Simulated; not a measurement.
Isomers of C$_{2}$H$_{9}$GeN (singlet), relaxed with PBE-D4/def2-SVP; total energies from the program at ωB97M-V/def2-TZVP.

```
isomer             description  energy (Eh)
     A    Ge(NMe2)H3 (C₂H₉GeN)  -2213.21041
     B  GeH2Me(NHMe) (C₂H₉GeN)  -2213.23253
     C    GeH3(NHEt) (C₂H₉GeN)  -2213.22327
```

Work out the relative energies (1 Eh = 2625.5 kJ/mol) and the Boltzmann populations at 500 K from electronic energies alone (R = 8.314 J/mol/K).

ΔE: A 58.1, B 0.0, C 24.3 kJ/mol. RT = 4.16 kJ/mol. Factors exp(−ΔE/RT): A 8.6e-07, B 1, C 0.0029; sum 1.003. Populations: A 0.0 %, B 99.7 %, C 0.3 %. Zero-point energy, vibrational entropy and symmetry numbers are left out and can shift these; an error of 4 kJ/mol changes a ratio by a factor of 2.6. Over the other density-functional and correlated levels in def2 sets, the gap between B and C ranges from 12 to 29 kJ/mol.

Time and hardware: 3 timed runs behind this (wB97M-V/def2-TZVP single point; inputs of 13 atoms) needed 12 to 15 s of wall time each, on 2 threads of Intel Xeon Platinum 8259CL. The hosts were shared with other jobs. The program was a development build.
